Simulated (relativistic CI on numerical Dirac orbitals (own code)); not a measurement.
**Calculated levels, Pu XLIV**

Computed by Dirac-Coulomb-Breit CI, separate exchange-only KLI orbitals for each configuration, model QED (radiative potential, 1s self-energy scaled to tabulated hydrogen-like ionisation energies), unscaled Slater integrals (own radial code, finite nucleus).

CI space (outside the closed core [Ar] 3d10): 4s²4p⁶4d¹⁰4f⁵, 4s²4p⁶4d⁹4f⁶, 4s²4p⁶4d¹⁰4f⁴5s, 4s²4p⁵4d¹⁰4f⁶, 4s²4p⁶4d¹⁰4f⁴5p, 4s²4p⁶4d¹⁰4f³5s², 4s4p⁶4d¹⁰4f⁶, 4s²4p⁶4d¹⁰4f³5s5p, 4s²4p⁶4d¹⁰4f⁴5d, 4s²4p⁶4d¹⁰4f³5p², 4s²4p⁶4d¹⁰4f³5s5d, 4p⁶4d¹⁰4f⁷, 4s²4p⁶4d¹⁰4f⁴6p. Levels of other configurations are missing.

The lowest level is 4s²4p⁶4d¹⁰4f⁵ ⁴G°5/2, with 36 % of that term; Hund's rules for 4s²4p⁶4d¹⁰4f⁵ give ⁶H° with J = 5/2, of which the calculation keeps J, while another term leads.

| No. | Configuration | Term | J | E (cm⁻¹) | % | Landé g | jj configuration (%) |
| --- | --- | --- | --- | --- | --- | --- | --- |
| 1 | 4s²4p⁶4d¹⁰4f⁵ | ⁴G° | 5/2 | 0 | 36 | 0.699 | 4f5/2^5 (92) |
| 2 | 4s²4p⁶4d¹⁰4f⁵ | ⁶H° | 7/2 | 91653 | 48 | 0.948 | 4f5/2^4 4f7/2 (93) |
| 3 | 4s²4p⁶4d¹⁰4f⁵ | ⁶H° | 5/2 | 104203 | 32 | 0.917 | 4f5/2^4 4f7/2 (88) |
| 4 | 4s²4p⁶4d¹⁰4f⁵ | ⁶F° | 3/2 | 110972 | 37 | 0.850 | 4f5/2^4 4f7/2 (95) |
| 5 | 4s²4p⁶4d¹⁰4f⁵ | ⁶F° | 1/2 | 123533 | 46 | -0.180 | 4f5/2^4 4f7/2 (87) |
| 6 | 4s²4p⁶4d¹⁰4f⁵ | ⁶H° | 9/2 | 133391 | 38 | 1.014 | 4f5/2^4 4f7/2 (77) |
| 7 | 4s²4p⁶4d¹⁰4f⁵ | ²L° | 15/2 | 134757 | 27 | 0.996 | 4f5/2^4 4f7/2 (96) |
| 8 | 4s²4p⁶4d¹⁰4f⁵ | ⁴I° | 11/2 | 147750 | 23 | 1.019 | 4f5/2^4 4f7/2 (84) |
| 9 | 4s²4p⁶4d¹⁰4f⁵ | ⁴I° | 13/2 | 153362 | 22 | 1.010 | 4f5/2^4 4f7/2 (85) |
| 10 | 4s²4p⁶4d¹⁰4f⁵ | ⁶F° | 7/2 | 157458 | 28 | 1.133 | 4f5/2^4 4f7/2 (68) |
| 11 | 4s²4p⁶4d¹⁰4f⁵ | ⁴G° | 9/2 | 179567 | 17 | 1.137 | 4f5/2^4 4f7/2 (71) |
| 12 | 4s²4p⁶4d¹⁰4f⁵ | ⁶F° | 5/2 | 198538 | 21 | 1.330 | 4f5/2^4 4f7/2 (65) |
| 13 | 4s²4p⁶4d¹⁰4f⁵ | ⁴G° | 11/2 | 204497 | 29 | 1.172 | 4f5/2^4 4f7/2 (66) |
| 14 | 4s²4p⁶4d¹⁰4f⁵ | ⁴I° | 9/2 | 221199 | 28 | 0.997 | 4f5/2^3 4f7/2^2 (83) |
| 15 | 4s²4p⁶4d¹⁰4f⁵ | ⁴P° | 3/2 | 222942 | 29 | 1.606 | 4f5/2^4 4f7/2 (79) |
| 16 | 4s²4p⁶4d¹⁰4f⁵ | ⁶F° | 5/2 | 223924 | 25 | 0.906 | 4f5/2^3 4f7/2^2 (87) |
| 17 | 4s²4p⁶4d¹⁰4f⁵ | ⁴M° | 15/2 | 229942 | 34 | 1.071 | 4f5/2^3 4f7/2^2 (94) |
| 18 | 4s²4p⁶4d¹⁰4f⁵ | ⁴F° | 3/2 | 233310 | 51 | 0.746 | 4f5/2^3 4f7/2^2 (91) |
| 19 | 4s²4p⁶4d¹⁰4f⁵ | ⁶H° | 11/2 | 233405 | 36 | 1.027 | 4f5/2^3 4f7/2^2 (77) |
| 20 | 4s²4p⁶4d¹⁰4f⁵ | ⁶H° | 13/2 | 237948 | 36 | 1.048 | 4f5/2^3 4f7/2^2 (82) |
| 21 | 4s²4p⁶4d¹⁰4f⁵ | ²P° | 1/2 | 241701 | 57 | 0.264 | 4f5/2^3 4f7/2^2 (86) |
| 22 | 4s²4p⁶4d¹⁰4f⁵ | ²G° | 7/2 | 245801 | 27 | 0.982 | 4f5/2^3 4f7/2^2 (73) |
| 23 | 4s²4p⁶4d¹⁰4f⁵ | ⁴M° | 17/2 | 246941 | 55 | 1.015 | 4f5/2^3 4f7/2^2 (98) |
| 24 | 4s²4p⁶4d¹⁰4f⁵ | ⁴G° | 7/2 | 258185 | 40 | 1.003 | 4f5/2^3 4f7/2^2 (85) |
| 25 | 4s²4p⁶4d¹⁰4f⁵ | ⁶F° | 9/2 | 267450 | 29 | 1.052 | 4f5/2^3 4f7/2^2 (69) |
| 26 | 4s²4p⁶4d¹⁰4f⁵ | ²D° | 5/2 | 269693 | 23 | 1.086 | 4f5/2^3 4f7/2^2 (65) |
| 27 | 4s²4p⁶4d¹⁰4f⁵ | ⁴L° | 15/2 | 270060 | 51 | 1.000 | 4f5/2^3 4f7/2^2 (94) |
| 28 | 4s²4p⁶4d¹⁰4f⁵ | ⁴H° | 9/2 | 272090 | 30 | 1.038 | 4f5/2^3 4f7/2^2 (88) |
| 29 | 4s²4p⁶4d¹⁰4f⁵ | ⁴M° | 19/2 | 272289 | 35 | 1.033 | 4f5/2^3 4f7/2^2 (92) |
| 30 | 4s²4p⁶4d¹⁰4f⁵ | ²N° | 21/2 | 275653 | 46 | 1.039 | 4f5/2^3 4f7/2^2 (96) |
| 31 | 4s²4p⁶4d¹⁰4f⁵ | ⁴H° | 11/2 | 279225 | 24 | 1.059 | 4f5/2^3 4f7/2^2 (88) |
| 32 | 4s²4p⁶4d¹⁰4f⁵ | ²M° | 17/2 | 280076 | 49 | 1.002 | 4f5/2^3 4f7/2^2 (97) |
| 33 | 4s²4p⁶4d¹⁰4f⁵ | ⁴P° | 3/2 | 280448 | 35 | 1.449 | 4f5/2^3 4f7/2^2 (82) |
| 34 | 4s²4p⁶4d¹⁰4f⁵ | ⁴K° | 13/2 | 282126 | 51 | 0.982 | 4f5/2^3 4f7/2^2 (92) |
| 35 | 4s²4p⁶4d¹⁰4f⁵ | ⁴I° | 13/2 | 285894 | 31 | 1.043 | 4f5/2^3 4f7/2^2 (94) |
| 36 | 4s²4p⁶4d¹⁰4f⁵ | ⁴D° | 7/2 | 287042 | 29 | 1.361 | 4f5/2^3 4f7/2^2 (52) |
| 37 | 4s²4p⁶4d¹⁰4f⁵ | ⁴G° | 5/2 | 292997 | 38 | 0.852 | 4f5/2^3 4f7/2^2 (85) |
| 38 | 4s²4p⁶4d¹⁰4f⁵ | ⁴F° | 9/2 | 296170 | 25 | 1.074 | 4f5/2^3 4f7/2^2 (88) |
| 39 | 4s²4p⁶4d¹⁰4f⁵ | ²I° | 11/2 | 297697 | 26 | 1.067 | 4f5/2^3 4f7/2^2 (58) |
| 40 | 4s²4p⁶4d¹⁰4f⁵ | ²K° | 15/2 | 307704 | 37 | 1.081 | 4f5/2^3 4f7/2^2 (88) |
| 41 | 4s²4p⁶4d¹⁰4f⁵ | ⁴G° | 5/2 | 311215 | 36 | 1.145 | 4f5/2^3 4f7/2^2 (88) |
| 42 | 4s²4p⁶4d¹⁰4f⁵ | ⁴D° | 7/2 | 314336 | 21 | 1.109 | 4f5/2^3 4f7/2^2 (70) |
| 43 | 4s²4p⁶4d¹⁰4f⁵ | ²H° | 11/2 | 318104 | 44 | 1.018 | 4f5/2^3 4f7/2^2 (87) |
| 44 | 4s²4p⁶4d¹⁰4f⁵ | ²D° | 3/2 | 321693 | 25 | 1.297 | 4f5/2^3 4f7/2^2 (91) |
| 45 | 4s²4p⁶4d¹⁰4f⁵ | ⁴H° | 7/2 | 322586 | 20 | 1.026 | 4f5/2^3 4f7/2^2 (81) |
| 46 | 4s²4p⁶4d¹⁰4f⁵ | ⁴F° | 9/2 | 328815 | 26 | 1.042 | 4f5/2^3 4f7/2^2 (78) |
| 47 | 4s²4p⁶4d¹⁰4f⁵ | ⁴I° | 11/2 | 328916 | 28 | 1.053 | 4f5/2^3 4f7/2^2 (73) |
| 48 | 4s²4p⁶4d¹⁰4f⁵ | ²D° | 5/2 | 333564 | 33 | 1.196 | 4f5/2^3 4f7/2^2 (91) |
| 49 | 4s²4p⁶4d¹⁰4f⁵ | ⁴G° | 7/2 | 334994 | 31 | 1.113 | 4f5/2^3 4f7/2^2 (71) |
| 50 | 4s²4p⁶4d¹⁰4f⁵ | ²I° | 13/2 | 339208 | 34 | 1.050 | 4f5/2^3 4f7/2^2 (83) |
| 51 | 4s²4p⁶4d¹⁰4f⁵ | ⁶H° | 13/2 | 346465 | 34 | 1.082 | 4f5/2^2 4f7/2^3 (63) |
| 52 | 4s²4p⁶4d¹⁰4f⁵ | ⁶H° | 15/2 | 348083 | 34 | 1.086 | 4f5/2^2 4f7/2^3 (82) |
| 53 | 4s²4p⁶4d¹⁰4f⁵ | ⁴I° | 11/2 | 351662 | 26 | 1.055 | 4f5/2^2 4f7/2^3 (65) |
| 54 | 4s²4p⁶4d¹⁰4f⁵ | ⁴D° | 3/2 | 354024 | 41 | 1.177 | 4f5/2^3 4f7/2^2 (53) |
| 55 | 4s²4p⁶4d¹⁰4f⁵ | ⁴G° | 9/2 | 360259 | 28 | 1.043 | 4f5/2^3 4f7/2^2 (63) |
| 56 | 4s²4p⁶4d¹⁰4f⁵ | ⁴P° | 1/2 | 360735 | 58 | 1.614 | 4f5/2^3 4f7/2^2 (83) |
| 57 | 4s²4p⁶4d¹⁰4f⁵ | ⁴K° | 17/2 | 365975 | 54 | 1.087 | 4f5/2^2 4f7/2^3 (85) |
| 58 | 4s²4p⁶4d¹⁰4f⁵ | ⁴H° | 7/2 | 367024 | 22 | 1.121 | 4f5/2^2 4f7/2^3 (49) |
| 59 | 4s²4p⁶4d¹⁰4f⁵ | ⁴G° | 5/2 | 367980 | 41 | 0.852 | 4f5/2^2 4f7/2^3 (88) |
| 60 | 4s²4p⁶4d¹⁰4f⁵ | ⁴H° | 7/2 | 375985 | 29 | 1.083 | 4f5/2^2 4f7/2^3 (60) |
| 61 | 4s²4p⁶4d¹⁰4f⁵ | ⁴M° | 19/2 | 377964 | 57 | 1.040 | 4f5/2^2 4f7/2^3 (95) |
| 62 | 4s²4p⁶4d¹⁰4f⁵ | ²G° | 9/2 | 378980 | 31 | 1.082 | 4f5/2^2 4f7/2^3 (75) |
| 63 | 4s²4p⁶4d¹⁰4f⁵ | ⁴K° | 15/2 | 382053 | 52 | 1.055 | 4f5/2^2 4f7/2^3 (91) |
| 64 | 4s²4p⁶4d¹⁰4f⁵ | ⁴G° | 11/2 | 383869 | 17 | 1.101 | 4f5/2^3 4f7/2^2 (48) |
| 65 | 4s²4p⁶4d¹⁰4f⁵ | ⁴H° | 13/2 | 385048 | 28 | 1.060 | 4f5/2^3 4f7/2^2 (62) |
| 66 | 4s²4p⁶4d¹⁰4f⁵ | ⁴I° | 9/2 | 388250 | 20 | 1.062 | 4f5/2^2 4f7/2^3 (75) |
| 67 | 4s²4p⁶4d¹⁰4f⁵ | ⁴M° | 21/2 | 390133 | 51 | 1.046 | 4f5/2^2 4f7/2^3 (93) |
| 68 | 4s²4p⁶4d¹⁰4f⁵ | ⁴L° | 19/2 | 391961 | 53 | 1.064 | 4f5/2^2 4f7/2^3 (98) |
| 69 | 4s²4p⁶4d¹⁰4f⁵ | ⁴P° | 1/2 | 394426 | 60 | 1.576 | 4f5/2^2 4f7/2^3 (80) |
| 70 | 4s²4p⁶4d¹⁰4f⁵ | ²M° | 17/2 | 394475 | 32 | 1.049 | 4f5/2^2 4f7/2^3 (56) |

Energies count from the lowest computed level; ° marks odd parity. Filled j subshells are mostly left out of the jj labels.

The mean weight of the leading LS term, summed over parents, in these 70 levels is 35 %, and that of the leading jj configuration (from the same eigenvectors) 80 %, so the LS labels are nominal.

At this charge energies of transitions that change n are usually good to better than 1 %, and those within a shell (Δn = 0) to a few per cent.

LS names give the leading component of a level, which can be under half, so a name can repeat, a term be missing and a line seem to break the LS rules.

Time and hardware: the run behind this needed 17 s on one thread (processor not recorded).
